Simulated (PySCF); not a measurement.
**A survey of ¹⁹F NMR shifts**

Theory: PBE0/pcSseg-1 with gauge-including orbitals, GFN2-xTB geometry, in PySCF 2.14.0 with density-fitted response routines (equivalent nuclei averaged, single conformer, non-relativistic Hamiltonian, no solvent model).

Shieldings were converted by a linear fit to measured shifts: ¹⁹F: δ = 146.13 − 0.903σ +14.6 on sp3 carbon (rms 6.0 ppm, 223 shifts, 7.0 ppm with the 5 outliers that the fit left out vs CFCl3, solution or neat liquid). Occasional misses reach two or three times the rms, and more in compound classes unlike the fitted ones.

Q: Give the ¹⁹F shifts of `CC[C@@H]1C[C@H](C#N)C[C@@H]1F`.

A: 
```
                     compound                environment  δ (ppm)
CC[C@@H]1C[C@H](C#N)C[C@@H]1F  fluorine on an sp3 carbon   -181.6
```

Q: Match the shifts -92.0, -154.6, -182.7, -213.2, -260.1 ppm to `C[C@@H](F)CCC([SiH3])[SiH3]`, `FCCC([SiH3])([SiH3])C[SiH3]`, `CC(C)[C@@H]1C[C@H](C#N)[C@H]1F`, `CC(C)C[SiH2][SiH2]CF`, `CO[C@@H]1C=C(F)[C@H](C)S1(=O)=O`.

A: -92.0: CO[C@@H]1C=C(F)[C@H](C)S1(=O)=O (vinylic fluorine); -154.6: CC(C)[C@@H]1C[C@H](C#N)[C@H]1F (fluorine on an sp3 carbon); -182.7: C[C@@H](F)CCC([SiH3])[SiH3] (fluorine on an sp3 carbon); -213.2: FCCC([SiH3])([SiH3])C[SiH3] (fluorine on an sp3 carbon); -260.1: CC(C)C[SiH2][SiH2]CF (fluorine on an sp3 carbon).

Cost: 6 timed runs behind this (PBE0/pcSseg-1 NMR shielding; inputs of 20 to 23 atoms) needed 43 s to 2.4 min of wall time each (median 62 s), on one thread of various Arm Neoverse and Intel Xeon processors (where recorded). Some hosts were shared, so the times are rough.
